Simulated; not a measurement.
`FCO[SiH2]F` + `BrB1CN1` → `FCO[SiH2]Br` + `FB1CN1`  (redistribution)

Calculated with an electronic-structure code (gas phase, PBE0-D4/def2-TZVP geometries, no zero-point term in ΔE). CCSD(T)/CBS adds triple-zeta CCSD(T) − MP2 to the extrapolated MP2 energy (def2 sets, frozen cores). For Br outer-core shells are correlated without core-valence functions, which leaves a few kJ/mol of doubt a bond. Scalar relativity is left out up to krypton. Each species was taken in one conformer, which may not be the lowest.

```csv
species,HF/CBS(def2) energy (Eh)
`FCO[SiH2]F`,-603.16079
`BrB1CN1`,-2691.28010
`FCO[SiH2]Br`,-3076.12303
`FB1CN1`,-218.31616
```

Work out ΔE.

ΔE = (-3076.12303) + (-218.31616) − (-603.16079) − (-2691.28010) = 0.00170 Eh = +4.5 kJ/mol. CCSD(T)/CBS gives +8.3 kJ/mol.

Largest T1 diagnostic among the species: 0.012.

In def2-TZVPP, CCSD(T) changes the Hartree–Fock value by +7.5 kJ/mol (the triples alone add +0.7 kJ/mol) and MP2 changes it by +10.2 kJ/mol.

Wall times of runs on species here: PBE0-D4/def2-TZVP vibrational analysis (3 runs), 56 s to 1.7 min each. They ran on 2 to 4 threads of Arm Neoverse V2 (where recorded). Some shared hosts; development build.
